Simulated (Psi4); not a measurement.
CHCl2, charge +1, singlet, at a GFN2-xTB geometry (a state made from the parent by changing its charge); B3LYP/3-21G in Psi4.

The Psi4 input:
```
memory 2 GB

molecule mol {
1 1
  Cl   -1.434568   -0.160932    0.093734
  C    -0.003716    0.604369   -0.032752
  Cl    1.436495   -0.152516   -0.076748
  H    -0.010468    1.702395   -0.092255
no_reorient
}

set basis 3-21g
set reference rks

energy('b3lyp')
print_variables()
```

It wrote (shortened):

```
   => Loading Basis Set <=

    Name: 3-21G
    Role: ORBITAL
    Keyword: BASIS

         ---------------------------------------------------------
                                   SCF
               by Justin Turney, Rob Parrish, Andy Simmonett
                          and Daniel G. A. Smith
                              RKS Reference
         ---------------------------------------------------------

  ==> Geometry <==

    Molecular point group: c1
    Full point group: C1

    Geometry (in Angstrom), charge = 1, multiplicity = 1:

       Center              X                  Y                   Z               Mass
    ------------   -----------------  -----------------  -----------------  -----------------
         CL          -1.434715603694    -0.136906924385     0.092432181411    34.968852682000
         C           -0.003863603694     0.628394075615    -0.034053818589    12.000000000000
         CL           1.436347396306    -0.128490924385    -0.078049818589    34.968852682000
         H           -0.010615603694     1.726420075615    -0.093556818589     1.007825032230

  Running in c1 symmetry.

  Rotational constants: A =      1.87294  B =      0.11655  C =      0.10973 [cm^-1]
  Rotational constants: A =  56149.32390  B =   3494.20239  C =   3289.49534 [MHz]
  Nuclear repulsion =  130.034713532305972

  Charge       = 1
  Multiplicity = 1
  Electrons    = 40
  Nalpha       = 20
  Nbeta        = 20

  ==> Algorithm <==

  SCF Algorithm Type is DF.
  DIIS enabled.
  MOM disabled.
  Fractional occupation disabled.
  Guess Type is SAD.
  Energy threshold   = 1.00e-06
  Density threshold  = 1.00e-06
  Integral threshold = 1.00e-12

  ==> Primary Basis <==

  Basis Set: 3-21G
    Blend: 3-21G
    Number of shells: 21
    Number of basis functions: 37
    Number of Cartesian functions: 37
    Spherical Harmonics?: false
    Max angular momentum: 1

  ==> DFT Potential <==

   => LibXC <=

    Version 7.1.2
    S. Lehtola, C. Steigemann, M. J. T. Oliveira, and M. A. L. Marques,  SoftwareX 7, 1–5 (2018) (10.1016/j.softx.2017.11.002)

   => Composite Functional: B3LYP <=

    B3LYP Hyb-GGA Exchange-Correlation Functional

    P. J. Stephens, F. J. Devlin, C. F. Chabalowski, and M. J. Frisch,  J. Phys. Chem. 98, 11623 (1994) (10.1021/j100096a001)

    Deriv               =              1
    GGA                 =           TRUE
    Meta                =          FALSE

    Exchange Hybrid     =           TRUE
[...]
   @DF-RKS iter   2:  -954.03975252188877    1.80616e-02   6.56125e-03 DIIS/ADIIS
   @DF-RKS iter   3:  -954.07138307848379   -3.16306e-02   3.92521e-04 DIIS/ADIIS
   @DF-RKS iter   4:  -954.07148556420850   -1.02486e-04   4.07438e-05 DIIS
   @DF-RKS iter   5:  -954.07148695649835   -1.39229e-06   1.00937e-05 DIIS
   @DF-RKS iter   6:  -954.07148702960501   -7.31067e-08   1.71691e-06 DIIS
   @DF-RKS iter   7:  -954.07148703206985   -2.46484e-09   3.91291e-07 DIIS
  Energy and wave function converged.

  ==> Post-Iterations <==

   Electrons on quadrature grid:
      Ntotal   =   39.9999976232 ; deviation = -2.377e-06

    Orbital Energies [Eh]
    ---------------------

    Doubly Occupied:

[...]
    Virtual:

[...]
    Final Occupation by Irrep:
              A
    DOCC [    20 ]
    NA   [    20 ]
    NB   [    20 ]

  @DF-RKS Final Energy:  -954.07148703206985

   => Energetics <=

    Nuclear Repulsion Energy =            130.0347135323059717
    One-Electron Energy =               -1563.5385623787076383
    Two-Electron Energy =                 529.2560771222933909
    DFT Exchange-Correlation Energy =     -49.8237153079614785
    Empirical Dispersion Energy =           0.0000000000000000
    VV10 Nonlocal Energy =                  0.0000000000000000
    Total Energy =                       -954.0714870320698537

Computation Completed

Properties will be evaluated at   0.000000,   0.000000,   0.000000 [a0]

Properties computed using the SCF density matrix

 Multipole Moments:

 ------------------------------------------------------------------------------------
     Multipole            Electronic (a.u.)      Nuclear  (a.u.)        Total (a.u.)
 ------------------------------------------------------------------------------------

 L = 1.  Multiply by 2.5417464519 to convert [e a0] to [Debye]
 Dipole X            :          0.0071056           -0.0114456           -0.0043400
 Dipole Y            :         -1.1561033            1.8614201            0.7053168
 Dipole Z            :          0.0626510           -0.1008728           -0.0382217
 Magnitude           :                                                    0.7063650

 ------------------------------------------------------------------------------------

  Variable Map:
  ----------------------------------------------------------------------------
[...]
  Array Variable Map:
  ----------------------------------------------------------------------------
[...]
[...]
```
